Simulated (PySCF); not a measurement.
IPb (SMILES [I][Pb]), doublet, geometry from GFN2-xTB (such geometries of metal compounds can be far from the true shape) (the spin is typed, not shown lowest) (core potentials on I, Pb).

The PySCF input:
```python
from pyscf import gto, scf, dft

mol = gto.M(
    atom='''
Pb   -0.000000   -0.000000   -1.094024
I     0.000000    0.000000    1.692641
''',
    basis='def2-tzvp',
    ecp={'I': 'def2-tzvp', 'Pb': 'def2-tzvp'},
    charge=0,
    spin=1,
    verbose=4,
)

mf = dft.UKS(mol)
mf.xc = 'r2scan'
mf = mf.density_fit(auxbasis='def2-universal-jkfit')
mf.kernel()
```

What does this run give for the total energy, dipole moment, nuclear repulsion energy, number of basis functions, Mulliken (on the basis functions themselves) charges in atom order, HOMO energy?


```yaml
total_energy: -490.8336 Eh
dipole_moment: 2.96 D
nuclear_repulsion_energy: 104.4429 Eh
number_of_basis_functions: 100
Mulliken (on the basis functions themselves) charges in atom order: Pb1 0.32, I2 -0.32
HOMO energy: -4.20 eV
```

These values belong to the state on which the SCF converged, which isn't shown to be the lowest.
